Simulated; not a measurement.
Basis sets compared for [V(NH3)4(mal)]+ (C3H14N4O4V⁺). Total charge 1; triplet. Geometry PBE-D4/def2-SVP. The program on 2 threads of AMD EPYC 7R13 on a shared host and a share (18 GiB) of an NVIDIA H100 80GB HBM3; times are rough, and most runs start from earlier orbitals.

```xyz
26

V    -0.311   -0.223   -0.326
N     1.534    0.834   -0.892
H     1.819    0.903   -1.880
H     2.338    0.409   -0.394
H     1.490    1.809   -0.540
N    -2.109   -1.237    0.364
H    -2.631   -0.530    0.906
H    -1.783   -1.924    1.062
H    -2.792   -1.721   -0.235
O    -0.797    1.179    0.839
C     0.193    1.743    1.566
O     0.609    2.866    1.353
C     0.815    0.773    2.579
C     1.472   -0.375    1.799
O     2.672   -0.557    1.738
O     0.583   -1.100    1.085
H     0.019    0.363    3.233
H     1.578    1.299    3.177
N     0.274   -1.920   -1.630
H     0.868   -1.737   -2.452
H    -0.461   -2.563   -1.959
H     0.860   -2.467   -0.977
N    -1.404    0.853   -1.931
H    -1.639    1.734   -1.445
H    -2.300    0.461   -2.256
H    -0.899    1.129   -2.786
```

Single mean-field runs in def2-TZVP are fitted with def2-universal-jkfit.

| level | functions | energy (Eh) | HOMO (eV) | LUMO (eV) | wall time |
| --- | --- | --- | --- | --- | --- |
| PBE-D4/def2-SVP | 255 | -1585.1670 | -7.86 | -7.21 | 11 s |
| PBE0-D4/def2-SVP | 255 | -1585.1929 | -10.29 | -6.21 | 8.5 s |

Question: Estimate the rows for PBE-D4/def2-TZVP, PBE0-D4/def2-TZVP (with forces).

Answer: 
```csv
level,functions,energy (Eh),HOMO (eV),LUMO (eV),wall time
PBE-D4/def2-TZVP,470,-1586.0279,-8.05,-7.38,7.5 s
PBE0-D4/def2-TZVP (with forces),470,-1586.0452,-10.39,-6.24,12 s
```
